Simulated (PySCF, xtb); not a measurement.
1,2,2-trisilylethylsilane (C₂H₁₄Si₄), SMILES [SiH3]C([SiH3])C([SiH3])[SiH3].

GFN2-xTB (xtb 6.7.1) at its own geometry gives an orbital gap of 4.64 eV and a dipole moment of 0.27 D.

Geometry: ωB97X-D3(BJ)/def2-SVP. The values are those of a single conformer.

Question: What does PBE/def2-TZVP run with PySCF give? (The exact figures need the calculation; the answer reports its results.)

Answer: gap 5.89 eV (levels -6.89 and -1.00 eV), dipole 0.74 D.
